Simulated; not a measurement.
All-electron atom: Fe II in [Ar] 3d5.5 4s1 4p0.5 (fractional occupations, a model configuration).

Calculated with a radial shooting solver on a logarithmic mesh with Libxc functionals: Dirac Kohn-Sham, LDA (Slater exchange, Perdew-Wang correlation), spin-unpolarised, spherical densities, finite nucleus; open shells fill j = l - 1/2 first; Fermi nuclear charge, rms radius 3.7377 fm.

Energy parts (eV):
total: -34550.595
kinetic: 35015.787
electron-nucleus: -82460.398
Hartree: 14333.750
exchange-correlation: -1439.734

Orbitals (lengths in bohr, moments of r in powers of bohr; r(90%) holds 90 % of the orbital's charge):
orbital  occ.  eigenvalue (eV)  r(90%)      <r>  small-component weight
1s1/2       2        -6994.195   0.105  0.05855                8.72e-03
2s1/2       2        -830.3430   0.415   0.2674                1.60e-03
2p1/2       2        -718.7617   0.384   0.2337                1.58e-03
2p3/2       4        -706.3140   0.388   0.2368                1.56e-03
3s1/2       2        -105.8875    1.21   0.8098                3.51e-04
3p1/2       2         -73.2761    1.31   0.8477                3.13e-04
3p3/2       4         -71.7086    1.32   0.8571                3.07e-04
3d3/2       4         -19.6671    1.83    1.062                2.01e-04
3d5/2     1.5         -19.5030    1.84    1.067                2.00e-04
4s1/2       1         -13.8708    3.88    2.606                4.31e-05
4p1/2     0.5          -8.5430    4.86    3.221                2.86e-05
4p3/2       0          -8.4442    4.90    3.249                2.81e-05
5s1/2       0          -3.7075    9.42    6.516                1.06e-05
4d3/2       0          -2.8736    8.84    5.792                1.13e-05
4d5/2       0          -2.8678    8.86    5.803                1.13e-05

The highest occupied level is 4p1/2 at -8.543 eV. The density falls to 0.001 e/bohr^3 at r = 4.11 bohr.

Time and hardware: the calculation behind this needed 0.09 s on one thread (processor not recorded).
